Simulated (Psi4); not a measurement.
Here is a job for Psi4 on the hydroxymethyl radical, H2COH, with one C–H bond stretched to 1.6 times its relaxed length.
```
memory 2 GB

molecule {
0 2
C     0.68555475    0.02506030   -0.03326015
O    -0.67125356   -0.12186477   -0.00544343
H    -1.09819889    0.73923507   -0.05875489
H     1.12820553    0.97457786    0.20251259
H     1.55137662   -1.43784676    0.17891719
}

set {
  basis pcseg-1
  reference uks
}

energy('r2scan')
print_variables()
```

Estimate the dipole moment that R2SCAN/pcseg-1 run with Psi4 returns for this input.

2.08 D

What number of basis functions does R2SCAN/pcseg-1 give?

43

What is the computed <S^2> (R2SCAN/pcseg-1)?

0.766

These values belong to the state on which the SCF converged, which isn't shown to be the lowest.
